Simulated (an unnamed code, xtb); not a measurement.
PBE against B3LYP (VWN5) for Ge2H10Si2 (SMILES [SiH3][GeH]([SiH3])[GeH3]), multiplicity 1. Each level is taken at its own relaxed geometries (xtb for GFN2-xTB; the unnamed code for the rest; where no basis is named, def2-TZVP; DFT functionals carry a dispersion term only where D3 is named).

The structure compared is the lowest at B3LYP (VWN5) among those that both levels reach and that pass the checks made (modes over 15 cm⁻¹, clear bonding, no singlet with degenerate open orbitals and, where defined, T1 under 0.022 for singlets or 0.03 for open shells and <S²> within 0.1 of the pure value). Its geometry at B3LYP (VWN5):

```xyz
14

Si    -0.1092     2.2738     0.3642
Ge    -0.1966     0.0722    -0.5863
Si    -1.8288    -1.3119     0.4991
Ge     2.0158    -0.9870    -0.5397
H     -1.4371     2.9298     0.2786
H      0.8832     3.1076    -0.3571
H      0.2876     2.1904     1.7911
H     -0.6019     0.2108    -2.0743
H     -3.1719    -0.6859     0.4273
H     -1.8873    -2.6446    -0.1498
H     -1.4657    -1.4934     1.9259
H      2.4982    -1.1571     0.9140
H      3.0471    -0.1258    -1.2941
H      1.9668    -2.3788    -1.1992
```
Charge 0, spin multiplicity 1.

```json
[
 {"quantity": "[SiH3][SiH]([GeH3])[GeH3] (Cs) above [SiH3][GeH]([SiH3])[GeH3] (Cs) (kcal/mol)", "GFN2-xTB": "19.4", "PBE": "5.3", "B3LYP (VWN5)": "7.4", "PBE − B3LYP (VWN5)": "-2.1"},
 {"quantity": "mean Ge–Ge bond (Å)", "GFN2-xTB": "2.406", "PBE": "2.445", "B3LYP (VWN5)": "2.453", "PBE − B3LYP (VWN5)": "-0.008"},
 {"quantity": "mean Ge–H bond (Å)", "GFN2-xTB": "1.513", "PBE": "1.550", "B3LYP (VWN5)": "1.543", "PBE − B3LYP (VWN5)": "+0.007"},
 {"quantity": "mean Si–Ge bond (Å)", "GFN2-xTB": "2.359", "PBE": "2.394", "B3LYP (VWN5)": "2.400", "PBE − B3LYP (VWN5)": "-0.005"},
 {"quantity": "mean Si–H bond (Å)", "GFN2-xTB": "1.465", "PBE": "1.496", "B3LYP (VWN5)": "1.483", "PBE − B3LYP (VWN5)": "+0.013"},
 {"quantity": "highest mode (cm⁻¹)", "GFN2-xTB": "2245", "PBE": "2170", "B3LYP (VWN5)": "2226", "PBE − B3LYP (VWN5)": "-56"},
 {"quantity": "harmonic zero-point energy (kcal/mol)", "GFN2-xTB": "47.59", "PBE": "49.17", "B3LYP (VWN5)": "50.76", "PBE − B3LYP (VWN5)": "-1.59"}
]
```

Energy differences are electronic, without zero-point terms. The ab initio and DFT runs are restricted. Only some starts were tried; other isomers or loose complexes may lie lower. Modes are matched by rank, not by symmetry. 

B3LYP (VWN5) is itself an approximate functional, so these are differences between two approximations. Differences are taken before rounding.
Bonds are judged by distance (1.2 times the sum of covalent radii, 1.32 for bridging hydrogen, 1.5 where pieces are held stiffly; atoms across a flat four-ring of two O, N, S or halogen bridges, and doubly bridged s-block atoms, are not joined).
